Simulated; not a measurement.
# Molecular dynamics, step by step

C3H11B, closed shell, PBE0-D4/def2-SVP. Settings (timestep in fs, temperature in K; T counts 39 degrees of freedom):

```yaml
hamiltonian: {xc: pbe0, dispersion: d4}
md: {n_steps: 30, timestep: 0.5, temperature: 1500, ensemble: nvt_nose_hoover, seed: 138, initial_velocities: maxwell_boltzmann}
```

Start, the saddle point found with PBE0-D4 in triple zeta (not stationary at another level):

B1  (-0.057, 0.359, -0.001)
C2  (1.253, -0.739, 0.487)
C3  (-0.196, 0.288, -1.585)
C4  (-1.292, 0.118, 0.975)
H5  (1.064, 0.680, 0.501)
H6  (0.435, 1.525, 0.287)
H7  (0.718, -1.644, 0.198)
H8  (2.181, -0.701, -0.087)
H9  (1.477, -0.810, 1.554)
H10  (-0.938, 1.001, -1.955)
H11  (-0.536, -0.708, -1.891)
H12  (0.738, 0.486, -2.119)
H13  (-1.699, -0.889, 0.829)
H14  (-1.040, 0.211, 2.036)
H15  (-2.106, 0.820, 0.773)
(Å)

| step | time (fs) | potential energy less the start (meV) | kinetic energy (meV) | T (K) |
| --- | --- | --- | --- | --- |
| 0 | 0.00 | 0.0 | 2520.6 | 1500 |
| 2 | 1.00 | 259.8 | 2264.3 | 1347 |
| 4 | 2.00 | 774.1 | 1757.6 | 1046 |
| 6 | 3.00 | 1124.6 | 1406.8 | 837 |
| 8 | 4.00 | 1298.0 | 1230.8 | 732 |
| 10 | 5.00 | 1457.2 | 1072.6 | 638 |
| 12 | 6.00 | 1593.8 | 937.7 | 558 |
| 14 | 7.00 | 1636.1 | 896.8 | 534 |
| 16 | 8.00 | 1516.4 | 1018.2 | 606 |
| 18 | 9.00 | 1171.6 | 1362.7 | 811 |
| 20 | 10.00 | 686.7 | 1843.3 | 1097 |
| 22 | 11.00 | 383.7 | 2143.3 | 1275 |
| 24 | 12.00 | 505.3 | 2027.0 | 1206 |
| 26 | 13.00 | 849.1 | 1691.1 | 1006 |
| 28 | 14.00 | 1069.0 | 1473.1 | 877 |
| 30 | 15.00 | 1118.6 | 1423.4 | 847 |

Step 8, positions (Å) and forces (eV/Å):

```
atom       x       y       z      Fx      Fy      Fz
  B1  -0.062   0.360   0.027   0.224   1.379  -0.190
  C2   1.271  -0.743   0.462   1.855   1.318   0.873
  C3  -0.208   0.279  -1.564   1.168  -0.398   0.414
  C4  -1.295   0.137   0.941  -1.865   0.374   3.156
  H5   1.123   0.660   0.329   0.561  -0.183   0.814
  H6   0.359   1.606   0.401   0.198  -1.011  -0.713
  H7   0.620  -1.540   0.174  -0.173  -1.178   0.014
  H8   2.269  -0.809  -0.005  -0.489   0.101  -1.197
  H9   1.693  -0.772   1.487  -1.295  -0.137   0.332
 H10  -1.112   0.801  -1.894   0.634   1.341  -0.447
 H11  -0.540  -0.690  -1.942   0.513  -0.940   0.268
 H12   0.880   0.463  -1.925  -2.130   0.315  -0.492
 H13  -1.655  -0.893   0.763  -0.821   0.309  -0.688
 H14  -1.315   0.049   2.127   0.950   0.652  -2.054
 H15  -2.033   1.025   0.764   0.671  -1.942  -0.089
```

Last step (30):

```
15
angstrom
B -0.0651 0.4499 0.0852
C 1.4104 -0.7390 0.4268
C -0.2490 0.2068 -1.4792
C -1.3725 0.1285 0.9277
H 1.3269 0.2815 0.3403
H 0.3993 1.5595 0.2784
H 0.6263 -1.4655 0.2996
H 2.1054 -1.0008 -0.3827
H 1.5656 -0.8177 1.5150
H -0.9682 0.9247 -1.9340
H -0.2200 -0.8427 -1.7705
H 0.6316 0.7342 -2.0697
H -1.9774 -0.5371 0.2646
H -1.4160 -0.0456 2.0929
H -1.9903 1.0599 0.5906
```

Time: 42 s of wall clock on 4 CPU threads of an Arm Neoverse V2; the host was shared. Peak host memory: 0.62 GiB.
